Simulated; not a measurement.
Reactions of `OB(O)O[Si](Cl)(Cl)Cl`.

Program: an electronic-structure code. Geometries: PBE0-D4/def2-TZVP. ΔE: electronic, gas phase. CCSD(T)/CBS is the MP2 limit (def2-TZVPP, def2-QZVPP) plus CCSD(T) − MP2 in def2-TZVPP, frozen cores. This one scheme is used for every species, atoms too. DFT in def2-TZVPP. No spin–orbit coupling; open shells (•) take unrestricted orbitals. Spin–orbit coupling would lower the free atoms: a little for B, Cl, O, Si. def2 core potentials past Kr. For Se, Te outer-core shells are correlated without core-valence functions, so the limit isn't a true one: a few kJ/mol of doubt a bond, and 10 to 20 or more in all where bonds break to atoms. Scalar relativity is left out up to krypton. Each species was taken in one conformer, which may not be the lowest.

| reaction | PBE-D4 (kJ/mol) | PBE0-D4 (kJ/mol) | ωB97X-V (kJ/mol) | B2PLYP (kJ/mol) |
| --- | --- | --- | --- | --- |
| `OB(O)O[Si](Cl)(Cl)Cl` + `C[SeH]` → `C[Se]B(O)O` + `O[Si](Cl)(Cl)Cl` | 59 | 66 | 71 | 72 |
| `OB(O)O[Si](Cl)(Cl)Cl` + H₂Se → `Cl[Si](Cl)(Cl)[SeH]` + `OB(O)O` | 33 | 39 | 51 | 51 |
| `OB(O)O[Si](Cl)(Cl)Cl` → B• + 3 Cl• + 2 H• + 3 O• + Si• | 4344 | 4245 | 4259 | 4184 |
| `OB(O)O[Si](Cl)(Cl)Cl` + `[SiH3][TeH]` → `OB(O)[Te][SiH3]` + `O[Si](Cl)(Cl)Cl` | 71 | 79 | 88 | 87 |
| `OB(O)O[Si](Cl)(Cl)Cl` + `[CH3][Al]([CH3])[OH]` → `[CH3][Al]([CH3])[O]B(O)O` + `O[Si](Cl)(Cl)Cl` | -7 | -8 | -7 | -8 |
| `OB(O)O[Si](Cl)(Cl)Cl` + `FC(F)(F)S` → `OB(O)SC(F)(F)F` + `O[Si](Cl)(Cl)Cl` | 53 | 61 | 65 | 67 |
| `OB(O)O[Si](Cl)(Cl)Cl` + `C[SiH2]N[SiH2]Cl` → `Cl[SiH2]N[Si](Cl)(Cl)Cl` + `C[SiH2]OB(O)O` | -2 | -2 | -3 | -2 |
| `OB(O)O[Si](Cl)(Cl)Cl` + H–F → `F[Si](Cl)(Cl)Cl` + `OB(O)O` | -35 | -32 | -35 | -39 |
| `OB(O)O[Si](Cl)(Cl)Cl` + H₂Te → `OB(O)[TeH]` + `O[Si](Cl)(Cl)Cl` | 80 | 88 | 96 | 94 |
| `OB(O)O[Si](Cl)(Cl)Cl` + H₂Te → `Cl[Si](Cl)(Cl)[TeH]` + `OB(O)O` | 35 | 42 | 57 | 56 |

**Question.** Give the CCSD(T)/CBS values in the same order. (Estimate.)

**Answer.** The calculation gave: 67, 47, 4261, 82, -7, 66, -4, -30, 90, 49 kJ/mol.

Largest T1 diagnostic: 0.014, for B•.

Wall-clock times of runs on species here (2 to 15 atoms): PBE-D4/def2-TZVPP single point (21 runs), 0.2 to 8 s each on 2 to 4 threads, plus one NVIDIA H100 GPU for 5 of the runs; PBE0-D4/def2-TZVP vibrational analysis (14 runs), 1.2 s to 4.7 min each on 2 to 4 threads. They ran on various AMD EPYC, Arm Neoverse and Intel Xeon processors (where recorded). Some hosts and some GPUs were shared with other jobs. The program was a development build.
